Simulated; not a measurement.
Reactions of H₅OPSi (`[SiH3]OP`).

Calculated with an electronic-structure code (gas phase, PBE0-D4/def2-TZVP geometries, no zero-point term in ΔE). CCSD(T)/CBS adds triple-zeta CCSD(T) − MP2 to the extrapolated MP2 energy (def2 sets, frozen cores). This one scheme is used for every species, atoms too. No spin–orbit coupling; open shells (•) take unrestricted orbitals. Spin–orbit coupling would lower the free atoms: a little for O, Si. Bonds to Se are less sure, by a few kJ/mol each and by 10 to 20 or more in all where they break to atoms, as the def2 sets lack core-valence functions. Scalar relativity is left out up to krypton. One conformer a species, not always the lowest.

(1) Order these by ΔE at CCSD(T)/CBS, lowest first. (Estimate.)
A. `[SiH3]OP` + `OCS` → `OCSP` + silanol
B. `[SiH3]OP` → 5 H• + O• + P• + Si•
C. `[SiH3]OP` + `SC=[Se]` → `PSC=[Se]` + silanol
D. `[SiH3]OP` + `N[SiH3]` → `[SiH3]NP` + silanol

Largest T1 diagnostic: 0.017, for `SC=[Se]`.

Answers

(1) A (-7.6 kcal/mol), C (-4.9 kcal/mol), D (+0.6 kcal/mol), B (+588.5 kcal/mol).

Wall-clock times of runs on species here: PBE0-D4/def2-TZVP vibrational analysis (8 runs), 15 s to 4.5 min each. They ran on 2 to 4 threads of various AMD EPYC, Arm Neoverse and Intel Xeon processors (where recorded). Some shared hosts; development build.
